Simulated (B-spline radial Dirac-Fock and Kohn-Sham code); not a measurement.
## X-ray scattering factor of Ac¹⁷⁺

System: the Ac¹⁷⁺ ion, 1s2 2s2 2p6 3s2 3p6 3d10 4s2 4p6 4d10 4f14 5s2 5p6 5d4.

These are calculated numbers from an atomic code on a B-spline grid; the model is Dirac-Fock orbitals of the configuration average with a finite nucleus. f₀ is the Fourier transform of the spherical electron density, S the Waller-Hartree incoherent function, and s = sin θ/λ.

```
s (Å⁻¹)      f₀       S
      0  72.000   0.000
   0.08  71.354   0.550
    0.1  70.996   0.851
   0.12  70.564   1.210
   0.14  70.060   1.622
   0.17  69.179   2.330
   0.21  67.790   3.411
   0.25  66.190   4.609
   0.29  64.418   5.884
   0.35  61.524   7.866
   0.42  57.946  10.192
    0.5  53.813  12.791
    0.6  48.873  15.913
   0.71  43.974  19.171
   0.85  38.658  22.979
   1.01  33.668  26.765
   1.21  28.601  30.738
   1.44  23.945  34.657
   1.72  19.724  38.894
   2.06  16.395  43.463
   2.46  14.042  48.054
   2.93  12.066  52.273
    3.5   9.898  55.943
```

f₀ starts at the number of electrons, 72, and has fallen to half at s ≈ 0.94 Å⁻¹. The sum of ⟨r²⟩ over the electrons is 13.83 bohr².
